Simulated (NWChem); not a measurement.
System: CH₆FInO; SMILES of its parts CO.[F][InH2]

The following NWChem deck was run.

```
start job
memory heap 200 mb stack 900 mb global 1100 mb
geometry units angstroms noautoz
  In     0.243236    -0.767893     0.028320
  H      0.522956    -0.782595    -1.665810
  H      0.923118    -1.466154     1.434083
  F     -1.689681    -0.207944     0.385624
  C      0.257255     2.573704    -0.440709
  O      0.072385     1.520495     0.480424
  H     -0.115194     2.319973    -1.448217
  H      1.333192     2.785030    -0.509173
  H     -0.250380     3.487198    -0.091485
  H     -0.883849     1.260547     0.544757
end
basis spherical
  In library sto-3g
  H library sto-3g
  F library sto-3g
  C library sto-3g
  O library sto-3g
end
dft
  xc hfexch
  iterations 150
  mulliken
end
task dft energy
```

NWChem printed, in part:

```
             Northwest Computational Chemistry Package (NWChem) 7.3.0
             --------------------------------------------------------

 C1  symmetry detected

                             Geometry "geometry" -> ""
                             -------------------------

 Output coordinates in angstroms (scale by  1.889725989 to convert to a.u.)

  No.       Tag          Charge          X              Y              Z
 ---- ---------------- ---------- -------------- -------------- --------------
    1 In                  49.0000     0.22425272    -0.71803893    -0.00566831
    2 H                    1.0000     0.90427384    -0.66465870    -1.58150387
    3 H                    1.0000     0.53112320    -1.50010926     1.48435655
    4 F                    9.0000    -1.72658146    -0.11495597    -0.09462962
    5 C                    6.0000     0.41554075     2.63932151    -0.28494411
    6 O                    8.0000    -0.00648203     1.55172019     0.50936833
    7 H                    1.0000     0.29245949     2.44322271    -1.36409485
    8 H                    1.0000     1.48006246     2.81993640    -0.08206925
    9 H                    1.0000    -0.14365317     3.55141194    -0.02128676
   10 H                    1.0000    -0.95480398     1.31901768     0.32873007

 Effective nuclear repulsion energy (a.u.)     389.4027260838

  xc_inp: hfexch multiplicative factor not found.

                                 NWChem DFT Module
                                 -----------------

 Summary of "ao basis" -> "ao basis" (spherical)
 ------------------------------------------------------------------------------
       Tag                 Description            Shells   Functions and Types
 ---------------- ------------------------------  ------  ---------------------
 In                          sto-3g                 11       27   5s4p2d
 H                           sto-3g                  1        1   1s
 F                           sto-3g                  3        5   2s1p
 C                           sto-3g                  3        5   2s1p
 O                           sto-3g                  3        5   2s1p

            General Information
            -------------------
          SCF calculation type: DFT
          Wavefunction type:  closed shell.
          No. of atoms     :    10
          No. of electrons :    78
           Alpha electrons :    39
            Beta electrons :    39
          Charge           :     0
          Spin multiplicity:     1
          Use of symmetry is: off; symmetry adaption is: off
          Maximum number of iterations: 150
          AO basis - number of functions:    48
                     number of shells:    26
          Convergence on energy requested:  1.00D-06
          Convergence on density requested:  1.00D-05
          Convergence on gradient requested:  5.00D-04

              XC Information
              --------------
                     Hartree-Fock (Exact) Exchange  1.000

      Superposition of Atomic Density Guess
      -------------------------------------

 Sum of atomic energies:       -5894.54076397

      Non-variational initial energy
      ------------------------------

 Total energy =   -5894.383989
 1-e energy   =   -8950.072198
 2-e energy   =    2666.285483
 HOMO         =      -0.199995
 LUMO         =       0.270250

     ---------------------------------------------
      Total Density - Mulliken Population Analysis
     ---------------------------------------------

    Atom       Charge   Shell Charges
 -----------   ------   -------------------------------------------------------
    1 In  49    48.00   2.00  2.00  6.00  2.00  5.99  2.01  5.97  1.07  1.02 10.00  9.94
    2 H    1     1.22   1.22
    3 H    1     1.21   1.21
    4 F    9     9.72   2.00  1.97  5.75
    5 C    6     5.76   1.99  1.24  2.53
    6 O    8     8.50   2.00  1.79  4.71
    7 H    1     0.98   0.98
    8 H    1     0.98   0.98
    9 H    1     0.98   0.98
   10 H    1     0.66   0.66

   convergence    iter        energy       DeltaE   RMS-Dens  Diis-err
 ---------------- ----- ----------------- --------- --------- ---------
 d= 0,ls=0.0,diis     1  -5895.5547909499 -6.28D+03  1.89D-02  3.21D-01
 d= 0,ls=0.0,diis     2  -5895.6448804653 -9.01D-02  3.66D-03  1.87D-02
 d= 0,ls=0.0,diis     3  -5895.6492729888 -4.39D-03  1.76D-03  1.52D-03
 d= 0,ls=0.0,diis     4  -5895.6499207391 -6.48D-04  4.40D-04  7.08D-05
 d= 0,ls=0.0,diis     5  -5895.6499576675 -3.69D-05  1.09D-04  4.35D-06
  Resetting Diis
 d= 0,ls=0.0,diis     6  -5895.6499598637 -2.20D-06  2.46D-05  2.59D-07
 d= 0,ls=0.0,diis     7  -5895.6499599771 -1.13D-07  4.03D-06  1.72D-08

         Total DFT energy =    -5895.649959977132
      One electron energy =    -8945.220546269346
           Coulomb energy =     2840.960471662223
    Exchange-Corr. energy =     -180.792611453851
 Nuclear repulsion energy =      389.402726083840

 Numeric. integr. density =        0.000000000000

                       DFT Final Molecular Orbital Analysis
                       ------------------------------------

 Vector   37  Occ=2.000000D+00  E=-3.198605D-01
              MO Center= -1.5D+00,  5.6D-02, -4.8D-02, r^2= 1.1D+00
   Bfn.  Coefficient  Atom+Function         Bfn.  Coefficient  Atom+Function
  ----- ------------  ---------------      ----- ------------  ---------------
    33      0.826545   4 F  py               32      0.380758   4 F  px
    42      0.212410   6 O  px               34      0.211050   4 F  pz
    44      0.181642   6 O  pz               43      0.136048   6 O  py
    16      0.092324   1 In py               41     -0.081657   6 O  s
    46     -0.078302   8 H  s                45      0.058243   7 H  s

[...]
```

Level: Hartree-Fock/STO-3G, non-relativistic. Coordinates come from a PBE0/def2-SVP (def2 core potentials past Kr) optimisation. Not confirmed as a minimum by frequencies.
